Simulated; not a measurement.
A geometry optimisation was started from the structure below. H3O4Si (intended: SMILES [O][Si](O)(O)O), flat 2D drawing taken as the geometry.

```xyz
8

O     -0.7267     1.9621     0.0000
Si    -0.2394     0.4161     0.0000
O      0.2479    -1.1299     0.0000
O     -1.7855    -0.0712     0.0000
O      1.3066     0.9034     0.0000
H      1.1776    -1.3361     0.0000
H     -1.9918    -1.0018     0.0000
H      2.0113     0.2575     0.0000
```
Charge 0, spin multiplicity 2.

Does this structure survive relaxation with PBE0/def2-TZVP, unrestricted as run, and what comes out?

After 6 energy evaluations the energy has fallen by 7.46 kcal/mol and the intended bonds are there. The end point (Cs): first-order saddle, 220i cm⁻¹. The lowest imaginary mode moves mainly H8, H6, O1. The symmetry of the start probably held the run here.
Pushed off the saddle, the structure relaxes by a further 45.6 kcal/mol and now the bonds are those of the previous point (now against before: sorted bond angles differing by up to 64°). The end point (C1): minimum.

Final geometry:
Distances (Å): O1–Si2 1.659, Si2–O3 1.636, Si2–O4 1.623, Si2–O5 1.622, O3–H6 0.958, O4–H7 0.959, O5–H8 0.958; angles (°): O1–Si2–O3 113.5, O1–Si2–O4 107.0, O1–Si2–O5 104.5, O3–Si2–O4 107.4, O3–Si2–O5 112.0, O4–Si2–O5 112.5, Si2–O3–H6 117.6, Si2–O4–H7 116.7, Si2–O5–H8 117.5.

Another start of this set ends 1.83 kcal/mol lower at this level (same bonds; that end against this one: another conformation, H–O–Si–O torsions 15/48/54/62/66/106° against 21/25/93/100/102°; C1). At the end point <S²> = 0.75. Bonds are judged by distance (1.2 times the sum of covalent radii, 1.32 for bridging hydrogen, 1.5 where pieces are held stiffly; atoms across a flat four-ring of two O, N, S or halogen bridges, and doubly bridged s-block atoms, are not joined).
